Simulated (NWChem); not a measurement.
Molecule: CH7AlO; SMILES of its parts OC.[AlH3]

```xyz
10

Al    -0.0739    -1.2883    -0.0598
H     -0.7107    -1.1303    -1.5268
H      1.3775    -1.9624     0.0289
H     -1.0994    -1.4309     1.1586
C     -0.3389     1.7178     0.0134
O      0.5630     0.6075     0.2351
H      0.1299     2.6402     0.3652
H     -1.2263     1.5026     0.6082
H     -0.6080     1.7915    -1.0441
H      1.4065     0.7568    -0.2236
```
Atoms are numbered in this order, from 1.

Computed with NWChem. The geometry was optimised at B3LYP/6-31G* (spherical d). Static field.

```csv
level,isotropic polarisability (bohr³),anisotropy (bohr³)
PBE/def2-SVPD,55.7,7.5
B3LYP/def2-SVPD,53.5,6.6
"LDA (Slater exchange, VWN5)/def2-SVPD",57.4,7.5
Hartree-Fock/def2-SVPD,48.6,5.3
```
